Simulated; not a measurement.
Ideal-gas functions of CH$_{2}$BNTe (`B1N=C[Te]1`) at 500 K and 1 bar, from a frequency run at PBE0-D4/def2-TZVP.

Molar mass 166.45 g/mol, point group C1 (symmetry number 1), electronic degeneracy 1, moments of inertia 29.549, 167.876, 193.618 u Å². Harmonic wavenumbers (cm⁻¹, unscaled): 256, 390, 439, 604, 769, 865, 926, 1063, 1244, 1532, 2685, 3079.

Use S(trans) = R[1.5 ln M + 2.5 ln T − 1.1517]; rotational temperatures θ = 24.2544 K / I; S(rot) = R[ln(√π/σ · √(T³/θAθBθC)) + 1.5]; for each mode x = 1.438777 ν̃/T, S = R[x/(eˣ − 1) − ln(1 − e⁻ˣ)] and H = RT x/(eˣ − 1); 1 cm⁻¹ = 0.0119627 kJ/mol; R = 8.31446 J/(mol·K).

**Question.** By hand: the entropy, in J/(mol·K).

**Answer.** Translation 183.4. Rotation: θ = 0.8208, 0.1445, 0.1253 K, giving 112.2. Vibration, mode by mode: 11.04, 7.78, 6.90, 4.69, 3.22, 2.59, 2.26, 1.65, 1.09, 0.55, 0.03, 0.01, in all 41.8. Electronic 0.0. Sum 337.4 J/(mol·K).

**Question.** By hand: H − E and G − E in kJ/mol, counted from the electronic energy.

**Answer.** Zero-point energy ½ × 13852 × 0.0119627 = 82.9; thermal vibration 12.9; translation, rotation and pV give 4 RT = 16.6. H − E = 112.4 kJ/mol, and G − E = 112.4 − 500 × 337.4/1000 = -56.3 kJ/mol.

Vibration gives 12 % of the entropy. The sum counts one conformer and one mirror image; others add a mixing term.

Wall-clock times of runs on this molecule (6 atoms): PBE0-D4/def2-TZVP relaxation, 44 s; PBE0-D4/def2-TZVP vibrational analysis, 97 s. They ran on 2 threads of Arm Neoverse V1. The hosts were shared, and the program was a development build.
